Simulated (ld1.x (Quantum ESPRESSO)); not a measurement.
## What one change does to a pseudopotential (americium (Am), ultrasoft)

americium, ultrasoft, made with ld1.x (Quantum ESPRESSO) 7.5 (PBE, scalar-relativistic). Core [Xe] 4f14 5d10, reference 5f7 6s2 6p6 6d0 7s2 7p0. Waves: 6s (bound): rcut 1.80, rcutus 2.45 bohr; 7s (bound): rcut 1.80, rcutus 2.45 bohr; 6p (bound): rcut 2.30, rcutus 2.65 bohr; 7p (bound, empty): rcut 2.30, rcutus 2.65 bohr; 6d (bound, empty): rcut 2.25, rcutus 2.90 bohr; 6d channel at 1.8 Ry: rcut 2.25, rcutus 2.90 bohr; 5f (bound): rcut 1.20, rcutus 1.40 bohr; 5f channel at 0.8 Ry: rcut 1.20, rcutus 1.40 bohr. Local part: all-electron potential smoothed inside 1.60 bohr (lloc = -2). Core correction: Bessel-smoothed model core inside 1.10 bohr. Augmentation charge: PSQ, radius 1.15 bohr.

Change: core correction Bessel-smoothed model core inside 1.52 bohr.

Cutoffs: the cutoffs (Ry, on a coarse ladder) from which the occupation-weighted sum of valence levels, in a spherical-Bessel basis at the reference potential, stays within 10 and 1 mRy of its value at 400 Ry; they do not see the model core or the augmentation charge, which bear on the density cutoff. Errors are all-electron minus pseudo energies relative to the spin-unpolarised reference configuration.

**Question.** How do hardness, ghosts and transferability respond?

**Answer.** The potential gets neither clearly harder nor softer (90 Ry and 140 Ry → 90 Ry and 140 Ry); of the 7 tests that both files solve, the error grows in 0 and shrinks in 2 by more than 15 % and 0.3 meV (median size 7.3 → 6.5 meV); neither file shows a bound ghost. A wider model core is smoother and lowers the density cutoff, which this test does not measure.

```csv
quantity,base,changed
"cutoff, loose",90 Ry,90 Ry
"cutoff, tight",140 Ry,140 Ry
bound ghosts,none,none
"error for 5f7 6s2 6p6 6d0 7s1 7p0, meV [ΔE 6.39 eV]",-6.3,-6.0
"error for 5f7 6s2 6p6 6d0 7s0 7p0, meV [ΔE 18.27 eV]",-18,-17
"error for 5f6 6s2 6p6 6d0 7s0 7p0, meV [ΔE 40.96 eV]",-23,-6.5
"error for 5f7 6s2 6p6 6d0 7s0 7p2, meV [ΔE 6.36 eV]",-7.3,-6.8
"error for 5f8 6s2 6p6 6d0 7s0 7p0, meV [ΔE 8.01 eV]",-115,-97
"error for 5f7 6s2 6p6 6d0 7s1.5 7p0, meV [ΔE 2.55 eV]",-2.6,-2.5
"error for 5f7 6s2 6p6 6d0 7s1 7p1, meV [ΔE 3.06 eV]",-3.2,-3.1
s: phases at 3.17 bohr within 0.05 rad from the reference energy up to (Ry; the scan ends near 5),2.2,2.2
p: phases at 3.17 bohr within 0.05 rad from the reference energy up to (Ry; the scan ends near 5),to the end of the scan,to the end of the scan
d: phases at 3.17 bohr within 0.05 rad from the reference energy up to (Ry; the scan ends near 5),to the end of the scan,to the end of the scan
f: phases at 3.17 bohr within 0.05 rad from the reference energy up to (Ry; the scan ends near 5),to the end of the scan,to the end of the scan
lowest overlap eigenvalue by channel,"s 0.09, p 0.02, d 0.16, f 0.86","s 0.09, p 0.02, d 0.16, f 0.86"
```

Two timed runs behind this needed 3.2 s of wall time each, on one thread (processor not recorded).
